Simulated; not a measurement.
Reactions of ClH₇OSi₃ (`O[SiH](Cl)[SiH2][SiH3]`).

Gas-phase electronic energies from the program, PBE0-D4/def2-TZVP geometries. CBS: MP2 limit from def2 TZ/QZ plus the TZ coupled-cluster correction, frozen cores. This one scheme is used for every species. Functionals use def2-TZVPP. def2 core potentials past Kr. For Ge, W outer-core shells are correlated without core-valence functions, which leaves a few kJ/mol of doubt a bond. Scalar relativity is left out up to krypton. Each species was taken in one conformer, which may not be the lowest.

```
                                                                                                                          reaction  B2PLYP (kJ/mol)  CCSD(T)/CBS(def2) (kJ/mol)
                                                                              `O[SiH](Cl)[SiH2][SiH3]` → `O[Si]([SiH3])([SiH3])Cl`                9                          10
`O[SiH](Cl)[SiH2][SiH3]` + `[OH][W]([OH])([Cl])([Cl])([Cl])[Cl]` → `O[SiH](O)[SiH2][SiH3]` + `[OH][W]([Cl])([Cl])([Cl])([Cl])[Cl]`               17                          22
                                     `O[SiH](Cl)[SiH2][SiH3]` + `C[SiH2][SiH](O)F` → `O[SiH](F)[SiH2][SiH3]` + `C[SiH2][SiH](O)Cl`               -1                           0
                                                   `O[SiH](Cl)[SiH2][SiH3]` + `F[SiH2]CS` → `O[SiH](Cl)[SiH2]F` + `[SiH3][SiH2]CS`               27                          29
                                                                   `O[SiH](Cl)[SiH2][SiH3]` + NH₃ → `N[SiH](O)Cl` + `[SiH3][SiH3]`              -77                         -70
                                                         `O[SiH](Cl)[SiH2][SiH3]` + `N[Si]F` → `N[SiH](O)[SiH2][SiH3]` + `F[Si]Cl`               23                          25
                                                `O[SiH](Cl)[SiH2][SiH3]` + `[F][Ge][SH]` → `O[SiH](S)[SiH2][SiH3]` + `[F][Ge][Cl]`               15                          15
                                               `O[SiH](Cl)[SiH2][SiH3]` + `N[SiH](F)Cl` → `N[SiH](O)Cl` + `F[SiH](Cl)[SiH2][SiH3]`                3                           4
                                   `O[SiH](Cl)[SiH2][SiH3]` + `F[SiH](Cl)[GeH3]` → `[SiH3][SiH2][GeH3]` + `O[Si@H](Cl)[Si@H](F)Cl`                3                           3
                       `O[SiH](Cl)[SiH2][SiH3]` + `[CH3][Ge]([OH])([OH])[Cl]` → `C[SiH2][SiH](O)Cl` + `[OH][Ge]([OH])([SiH3])[Cl]`               -6                          -1
```

Largest T1 diagnostic: 0.023, for `[OH][W]([Cl])([Cl])([Cl])([Cl])[Cl]`.

Wall-clock times of runs on species here (3 to 14 atoms): PBE0-D4/def2-TZVPP single point (27 runs), 0.46 to 20 s each on 2 to 4 threads, plus one NVIDIA H100 GPU for 3 of the runs; PBE0-D4/def2-TZVP relaxation (27 runs), 2.4 s to 1.9 min each on 2 to 4 threads, plus one NVIDIA H100 GPU for 4 of the runs; CCSD(T)/def2-TZVPP single point (27 runs), 1.6 s to 7.5 min each on 2 to 4 threads, plus one NVIDIA H100 GPU for 4 of the runs; PBE0-D4/def2-TZVP vibrational analysis (23 runs), 7.5 s to 4.6 min each on 2 to 4 threads, plus one NVIDIA H100 GPU for 3 of the runs. They ran on various AMD EPYC, Arm Neoverse and Intel Xeon processors (where recorded). Some hosts and some GPUs were shared with other jobs. The program was a development build.
